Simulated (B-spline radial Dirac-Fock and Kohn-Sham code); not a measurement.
These are calculated numbers from a radial finite-basis atomic code; the model is Dirac-Fock (average of configuration) total-energy differences with a finite nucleus, the Breit interaction including its frequency dependence, and self-energy and vacuum-polarisation corrections. Free neutral atoms.

Q: Order these X-ray lines by photon energy, lowest first.
A. Rb Lα2
B. Nb Lβ1
C. Ra Mα1
D. Mo Lα2
E. Ta Mα1
F. Tl Mα1

A: A (1694.3 eV), E (1712.2 eV), B (2258.9 eV), F (2272.6 eV), D (2291.3 eV), C (2828.6 eV).
